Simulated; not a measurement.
C₂H₅Br₄NW⁺, that is W(NEt)Br4 with one electron fewer. Charge 1, multiplicity 2. Geometry r2SCAN-D4/def2-SVP; atoms count from 1.

```xyz
13

W     1.661   -0.883    0.407
N     0.115   -0.156    0.420
C    -1.135    0.526    0.352
C    -1.371    1.153   -1.019
H    -1.917   -0.216    0.603
H    -1.134    1.285    1.157
H    -2.346    1.660   -1.005
H    -0.598    1.898   -1.253
H    -1.390    0.389   -1.809
Br    1.620   -2.386    2.514
Br    3.013    0.685    1.612
Br    2.394   -0.602   -1.854
Br    1.087   -3.352   -0.123
```

In the def2 sets W takes a core potential; there is no spin–orbit coupling. In the charge 1 doublet, Br10 and Br13 lie 2.86 Å apart (atoms count from 1), so these atoms are partly bonded to each other.

**Question.** Estimate the Mulliken populations from the PBE0/def2-TZVP orbitals of the program.

**Answer.** 
| atom | charge (e) | spin (α − β) | d electrons |
| --- | --- | --- | --- |
| W1 | 1.07 | -0.04 | 3.90 |
| N2 | -0.22 | 0.01 | – |
| C3 | -0.12 | 0.00 | – |
| C4 | -0.37 | 0.00 | – |
| H5 | 0.18 | 0.00 | – |
| H6 | 0.18 | 0.00 | – |
| H7 | 0.18 | 0.00 | – |
| H8 | 0.15 | 0.00 | – |
| H9 | 0.15 | 0.00 | – |
| Br10 | -0.01 | 0.52 | – |
| Br11 | -0.08 | 0.00 | – |
| Br12 | -0.08 | 0.00 | – |
| Br13 | -0.02 | 0.51 | – |
Mulliken values depend strongly on the basis.

**Question.** Where does the spin sit?

**Answer.** Summed by element: W -0.04, N 0.01, C 0.00, H 0.00, Br 1.04, of 1 unpaired in all. Largest on single atoms: Br10 0.52, Br13 0.51, W1 -0.04.

**Question.** And the Mayer bond orders between heavy atoms (over 0.3)?

**Answer.** W1–N2 2.29 (1.71 Å); W1–Br10 0.69 (2.59 Å); W1–Br11 1.24 (2.40 Å); W1–Br12 1.25 (2.39 Å); W1–Br13 0.69 (2.59 Å); N2–C3 0.86 (1.43 Å); C3–C4 1.00 (1.53 Å); Br10–Br13 0.48 (2.86 Å).
